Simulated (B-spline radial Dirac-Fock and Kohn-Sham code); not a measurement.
Dipole and non-dipole photoemission parameters of U 4f7/2

System: atomic uranium, [Rn] 5f3 6d1 7s2; threshold 377.4 eV (tabulated edge). These are calculated numbers from a B-spline atomic structure program; the model is Dirac-Hartree-Slater photoionisation with a Latter tail; cross sections with all multipoles, angular parameters from the dipole term and its interference with E2.

For linearly polarised light dσ/dΩ = σ/(4π) [1 + β P₂(cos θ) + (δ + γ cos²θ) sin θ cos φ], with θ from the polarisation vector and φ the angle between the beam and the projection of the electron momentum on the plane normal to the polarisation.

| hν (eV) | σ (kb) | β | γ | δ |
| --- | --- | --- | --- | --- |
| 464 | 1400 | 0.909 | 0.011 | 0.001 |
| 800 | 1520 | 0.541 | -0.044 | 0.013 |
| 847 | 1370 | 0.589 | -0.045 | 0.016 |
| 1000 | 972 | 0.719 | -0.038 | 0.027 |
| 1250 | 571 | 0.860 | -0.005 | 0.042 |
| 1253.6 | ? | ? | ? | ? |
| 1440 | 394 | 0.929 | 0.032 | 0.053 |
| 2350 | 94.6 | 1.054 | 0.276 | 0.096 |
| 3180 | 35.6 | 1.057 | 0.505 | 0.130 |
| 4000 | 16.2 | 1.032 | 0.708 | 0.162 |
| 4030 | 15.8 | 1.031 | 0.715 | 0.163 |
| 4230 | 13.3 | 1.023 | 0.761 | 0.171 |
| 5414.7 | 5.42 | 0.971 | 0.999 | 0.217 |
| 5740 | 4.36 | 0.956 | 1.056 | 0.229 |
| 5790 | 4.22 | 0.954 | 1.064 | 0.231 |
| 5910 | 3.91 | 0.949 | 1.084 | 0.236 |
| 7190 | 1.85 | 0.895 | 1.277 | 0.284 |
| 12500 | 0.199 | 0.725 | 1.782 | 0.473 |
| 13900 | 0.128 | 0.692 | 1.869 | 0.520 |

Question: Give the values at Mg Kα (1253.6 eV).

Answer: σ = 567 kb, β = 0.862, γ = -0.005, δ = 0.042.
